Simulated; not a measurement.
Valence configurations of Np IV (all share [Rn]). All-electron calculation, Dirac Kohn-Sham, BLYP, spin-unpolarised, spherical densities, finite nucleus; open shells fill j = l - 1/2 first; Fermi nuclear charge, rms radius 5.7436 fm. Program: a radial shooting solver on a logarithmic mesh with Libxc functionals. Energies are relative to 5f4; eigenvalues in eV.

| valence | E (eV) | e(5f5/2) | e(6d3/2) | e(7p1/2) | e(7s1/2) |
|---|---|---|---|---|---|
| 5f4 | 0.000 | -26.992 | - | - | - |
| 5f2 7p2 | 27.682 | -40.216 | - | -21.339 | - |
| 5f3 7p1 | 11.403 | -33.405 | - | -19.652 | - |
| 5f3.5 6d0.5 | 2.300 | -28.776 | -23.621 | - | - |
| 5f2 7s2 | 17.163 | -38.623 | - | - | -25.753 |
| 5f2.5 6d1.5 | 8.624 | -32.525 | -24.997 | - | - |
| 5f3 7s1 | 6.512 | -32.586 | - | - | -24.083 |
| 5f2 6d2 | 12.702 | -34.473 | -25.683 | - | - |
| 5f3.5 7p0.5 | 5.128 | -30.138 | - | -18.764 | - |
| 5f2 7s1 7p1 | 22.397 | -39.426 | - | -20.947 | -26.208 |

NIST lists [Rn] 5f4 as the ground configuration; this level of theory agrees among the configurations tried. The energies are those of spherical spin-averaged densities, not of single terms.

Run times: 10 timed runs behind this took 0.22 to 0.28 s of wall time each (median 0.22 s), on one thread (processor not recorded).
